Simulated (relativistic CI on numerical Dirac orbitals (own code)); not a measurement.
## Sensitivity of the levels of At⁵³⁺ to α and to the nuclear radius

These numbers are calculated, not measured: Dirac-Coulomb-Breit CI, separate exchange-only KLI orbitals for each configuration, derivatives by finite differences, unscaled Slater integrals, QED left out (own radial code, finite nucleus).

Configuration list (outside the closed core [Ar] 3d10): 4s²4p², 4s4p³, 4s²4p4d, 4p⁴, 4s²4d², 4s²4p4f, 4s4p²4d, 4s²4f². Levels of other configurations are missing.

With x = (α/α₀)² − 1 an excitation energy changes as ω = ω₀ + qx; K = 2q/ω₀ is the relative enhancement. Terms are leading LS components, so labels can repeat. The field-shift factor is F = δν/δ⟨r²⟩ for the transition from the lowest level.

Lowest level 4s²4p² ³P0.

| Level | ω₀ (cm⁻¹) | q (cm⁻¹) | K | F (GHz/fm²) |
| --- | --- | --- | --- | --- |
| 4s²4p² ³P1 | 1586891 | 2.144e+06 | 2.7 | -645 |
| 4s²4p² ¹D2 | 1629968 | 2.143e+06 | 2.63 | -647 |
| 4s4p³ ³P°2 | 2632321 | 2.391e+06 | 1.82 | -6910 |
| 4s4p³ ³D°1 | 2789519 | 2.383e+06 | 1.71 | -6640 |
| 4s²4p4d ³F°2 | 3162618 | 2.226e+06 | 1.41 | -622 |
| 4s²4p² ³P2 | 3249646 | 4.291e+06 | 2.64 | -1330 |
| 4s²4p² ¹S0 | 3342266 | 4.292e+06 | 2.57 | -1330 |
| 4s²4p4d ³D°1 | 3366359 | 2.252e+06 | 1.34 | -988 |
| 4s²4p4d ³P°2 | 3603175 | 2.626e+06 | 1.46 | -820 |
| 4s²4p4d ³F°3 | 3610211 | 2.619e+06 | 1.45 | -667 |
| 4s4p³ ³D°2 | 4184507 | 4.471e+06 | 2.14 | -7410 |
| 4s4p²4d ³D1 | 4197729 | 2.489e+06 | 1.19 | -6990 |
| 4s4p²4d ³D2 | 4236951 | 2.499e+06 | 1.18 | -6990 |
| 4s4p³ ³D°3 | 4277820 | 4.5e+06 | 2.1 | -7380 |
| 4s4p³ ³P°0 | 4336251 | 4.51e+06 | 2.08 | -7330 |
| 4s4p³ ³P°1 | 4420563 | 4.531e+06 | 2.05 | -7360 |
| 4s4p³ ¹D°2 | 4438756 | 4.503e+06 | 2.03 | -7090 |
| 4s4p³ ³S°1 | 4456811 | 4.51e+06 | 2.02 | -7550 |
| 4s4p²4d ³D3 | 4608978 | 2.856e+06 | 1.24 | -6890 |
| 4s4p²4d ³F2 | 4696272 | 2.877e+06 | 1.23 | -7070 |
| 4s²4p4d ³D°2 | 4932667 | 4.394e+06 | 1.78 | -1790 |
| 4s²4p4d ³F°3 | 4945943 | 4.374e+06 | 1.77 | -1300 |
| 4s²4p4d ³P°1 | 4948263 | 4.399e+06 | 1.78 | -1540 |

At this charge energies of transitions that change n are usually good to better than 1 %, and those within a shell (Δn = 0) to a few per cent.
